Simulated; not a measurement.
Two members of one family (Series GeClX3), computed with an electronic-structure code in the gas phase. The two geometries come from different levels. Binding counts from free atoms in the multiplicity of their measured ground term, without zero-point energy. A dash marks a value that wasn't run or was left out as unsound. The structures are stationary points that may keep the symmetry of their start. Remarks come from the PBE and PBE0 runs and from stability tests at other levels; not every state was tested. HOMO above LUMO (over both spins in singlets and doublets, within one spin in higher multiplets; at PBE or PBE0), or a gap under 0.15 eV within one spin, warns that the state may not be the lowest or that an electron is smeared out.

First: GeClF3 (singlet, charge 0, PBE-D4/def2-SVP geometry).

```xyz
5

Ge    0.0015   -0.0478    0.0105
Cl   -0.0883    2.0213   -0.4431
F    -0.8208   -0.4006    1.4865
F     1.6354   -0.5793    0.1813
F    -0.7278   -0.9935   -1.2352
```

```json
{"level": "PBE-D4/def2-SVP", "HOMO (eV)": "-8.87", "LUMO (eV)": "-3.11", "gap (eV)": "5.76", "vertical triplet (eV)": "–", "binding per atom (eV)": "3.82"}
{"level": "PBE-D4/def2-TZVP", "HOMO (eV)": "-9.09", "LUMO (eV)": "-3.34", "gap (eV)": "5.75", "vertical triplet (eV)": "6.07", "binding per atom (eV)": "3.81"}
{"level": "PBE-D4/def2-TZVPD", "HOMO (eV)": "-9.16", "LUMO (eV)": "-3.48", "gap (eV)": "5.67", "vertical triplet (eV)": "–", "binding per atom (eV)": "3.80"}
{"level": "r2SCAN-D4/def2-TZVP", "HOMO (eV)": "-9.52", "LUMO (eV)": "-3.04", "gap (eV)": "6.48", "vertical triplet (eV)": "6.43", "binding per atom (eV)": "3.73"}
{"level": "PBE0-D4/def2-SVP", "HOMO (eV)": "-10.54", "LUMO (eV)": "-2.13", "gap (eV)": "8.41", "vertical triplet (eV)": "–", "binding per atom (eV)": "3.61"}
```

Remarks: gap within one spin near zero at PBE or PBE0 (triplet).

Second: GeCl(vinyl)3 (singlet, charge 0, B3LYP-D4/def2-SVP geometry).

```xyz
17

Ge    0.003   -0.005   -0.003
Cl   -1.193    0.903    1.602
C     1.845   -0.071    0.624
C     2.245    0.377    1.818
H     2.584   -0.509   -0.062
H     1.540    0.821    2.529
H     3.293    0.322    2.135
C    -0.186    1.135   -1.571
C    -0.915    2.254   -1.598
H     0.350    0.818   -2.477
H    -1.463    2.603   -0.716
H    -0.996    2.869   -2.501
C    -0.718   -1.787   -0.316
C    -1.759   -2.299    0.348
H    -0.222   -2.390   -1.088
H    -2.277   -1.731    1.128
H    -2.133   -3.309    0.146
```

Q: Estimate how these quantities change from the first to the second (second minus first).

A: 
```json
{"level": "PBE-D4/def2-SVP", "Δ HOMO (eV)": "2.24", "Δ LUMO (eV)": "1.64", "Δ gap (eV)": "-0.60", "Δ vertical triplet (eV)": "–", "Δ binding per atom (eV)": "0.52"}
{"level": "PBE-D4/def2-TZVP", "Δ HOMO (eV)": "2.35", "Δ LUMO (eV)": "1.67", "Δ gap (eV)": "-0.68", "Δ vertical triplet (eV)": "-1.82", "Δ binding per atom (eV)": "0.50"}
{"level": "PBE-D4/def2-TZVPD", "Δ HOMO (eV)": "2.38", "Δ LUMO (eV)": "1.76", "Δ gap (eV)": "-0.62", "Δ vertical triplet (eV)": "–", "Δ binding per atom (eV)": "0.51"}
{"level": "r2SCAN-D4/def2-TZVP", "Δ HOMO (eV)": "2.55", "Δ LUMO (eV)": "1.56", "Δ gap (eV)": "-0.99", "Δ vertical triplet (eV)": "-2.47", "Δ binding per atom (eV)": "0.48"}
{"level": "PBE0-D4/def2-SVP", "Δ HOMO (eV)": "2.71", "Δ LUMO (eV)": "1.63", "Δ gap (eV)": "-1.08", "Δ vertical triplet (eV)": "–", "Δ binding per atom (eV)": "0.67"}
```

Time and hardware: 22 timed runs behind this (inputs of 5 to 17 atoms) needed 0.6 to 86 s of wall time each (median 9.5 s), on 4 threads of Arm Neoverse V1 or Intel Xeon at 2.5 GHz. Among them: PBE-D4/def2-SVP single point (2 runs, 5 to 17 atoms), 0.6 to 4.7 s each; PBE-D4/def2-SVP relaxation (5 atoms), 3.1 s; PBE0-D4/def2-SVP single point (3 runs, 5 to 17 atoms), 0.85 to 28 s each; PBE-D4/def2-TZVP single point (5 runs, 5 to 17 atoms), 1.2 to 18 s each; r2SCAN-D4/def2-TZVP single point (5 runs, 5 to 17 atoms), 2.7 to 38 s each; B3LYP-D4/def2-SVP relaxation (17 atoms), 86 s. Launch command of the longest: `dft run in.yaml --threads 4 --pin off --events-out ev --progress --plain --max-ram 4787MiB`. This isn't a like-for-like benchmark. The hosts were shared, and the program was a development build.
